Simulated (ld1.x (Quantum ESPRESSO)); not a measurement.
**Logarithmic derivatives: Fe (Z = 26), ultrasoft**

```json
{
  "Element": "iron (Fe)",
  "Generator": "ld1.x (Quantum ESPRESSO) 7.5",
  "Type": "ultrasoft",
  "Functional": "PBE",
  "Relativity": "scalar-relativistic",
  "Frozen core": "[Ne]",
  "Valence charge": "16",
  "Reference configuration": "3s2 3p6 3d6 4s1 4p0 (charge +1)",
  "Partial waves": "3s (bound): rcut 1.15, rcutus 1.30 bohr; 4s (bound): rcut 1.15, rcutus 1.30 bohr; 3p (bound): rcut 1.30, rcutus 1.75 bohr; 4p (bound, empty): rcut 1.30, rcutus 1.75 bohr; 3d (bound): rcut 1.00, rcutus 1.35 bohr; 3d channel at 0.7 Ry: rcut 1.00, rcutus 1.35 bohr",
  "Local potential": "all-electron potential smoothed inside 1.70 bohr (lloc = -1)",
  "Core correction": "a·sin(br)/r model core inside 1.54 bohr",
  "Augmentation charge": "PSQ, radius 1.00 bohr"
}
```

The phase is arctan(r·u′/u) with u = r·R(r), unwrapped; energies in Ry, scanned from -10 to 5 Ry. A pole is an energy at which the radial function vanishes at the test radius. The pseudo phase is shifted by a multiple of π to meet the all-electron one at the reference energy, and phase errors are pseudo minus all-electron; the curves can meet again beyond the range given. Levels narrower than the energy grid can be missing from the lists of poles.

```csv
channel,radius (bohr),reference energy (Ry),"poles, all-electron","poles, pseudo",unbroken range about the reference energy with phases within 0.05 rad,phase error 1 Ry above the reference energy (rad)
s,1.89,-0.91,-7.42,-7.42,the whole range,-0.000
p,1.89,-0.54,-4.84,-4.85,the whole range,-0.005
d,1.89,-1.17,-0.65,-0.65,the whole range,+0.000
```

Phases in the s channel:

```json
{"E (Ry)": "-10.00", "all-electron": "1.370", "pseudo": "1.370"}
{"E (Ry)": "-9.52", "all-electron": "1.359", "pseudo": "1.359"}
{"E (Ry)": "-9.04", "all-electron": "1.345", "pseudo": "1.345"}
{"E (Ry)": "-8.56", "all-electron": "1.321", "pseudo": "1.321"}
{"E (Ry)": "-8.08", "all-electron": "1.260", "pseudo": "1.260"}
{"E (Ry)": "-7.60", "all-electron": "-0.878", "pseudo": "-0.878"}
{"E (Ry)": "-7.12", "all-electron": "-1.705", "pseudo": "-1.705"}
{"E (Ry)": "-6.64", "all-electron": "-1.758", "pseudo": "-1.758"}
{"E (Ry)": "-6.16", "all-electron": "-1.784", "pseudo": "-1.784"}
{"E (Ry)": "-5.68", "all-electron": "-1.805", "pseudo": "-1.805"}
{"E (Ry)": "-5.20", "all-electron": "-1.825", "pseudo": "-1.825"}
{"E (Ry)": "-4.72", "all-electron": "-1.847", "pseudo": "-1.847"}
{"E (Ry)": "-4.24", "all-electron": "-1.871", "pseudo": "-1.871"}
{"E (Ry)": "-3.76", "all-electron": "-1.899", "pseudo": "-1.899"}
{"E (Ry)": "-3.28", "all-electron": "-1.935", "pseudo": "-1.935"}
{"E (Ry)": "-2.80", "all-electron": "-1.980", "pseudo": "-1.980"}
{"E (Ry)": "-2.32", "all-electron": "-2.041", "pseudo": "-2.041"}
{"E (Ry)": "-1.84", "all-electron": "-2.127", "pseudo": "-2.127"}
{"E (Ry)": "-1.36", "all-electron": "-2.258", "pseudo": "-2.258"}
{"E (Ry)": "-0.88", "all-electron": "-2.471", "pseudo": "-2.471"}
{"E (Ry)": "-0.40", "all-electron": "-2.830", "pseudo": "-2.830"}
{"E (Ry)": "0.08", "all-electron": "-3.345", "pseudo": "-3.346"}
{"E (Ry)": "0.56", "all-electron": "-3.823", "pseudo": "-3.824"}
{"E (Ry)": "1.04", "all-electron": "-4.130", "pseudo": "-4.130"}
{"E (Ry)": "1.52", "all-electron": "-4.312", "pseudo": "-4.312"}
{"E (Ry)": "2.00", "all-electron": "-4.426", "pseudo": "-4.427"}
{"E (Ry)": "2.48", "all-electron": "-4.504", "pseudo": "-4.505"}
{"E (Ry)": "2.96", "all-electron": "-4.560", "pseudo": "-4.561"}
{"E (Ry)": "3.44", "all-electron": "-4.604", "pseudo": "-4.605"}
{"E (Ry)": "3.92", "all-electron": "-4.638", "pseudo": "-4.639"}
{"E (Ry)": "4.40", "all-electron": "-4.667", "pseudo": "-4.668"}
{"E (Ry)": "4.88", "all-electron": "-4.691", "pseudo": "-4.693"}
```

The calculation behind this needed 1.2 s on one thread (processor not recorded).
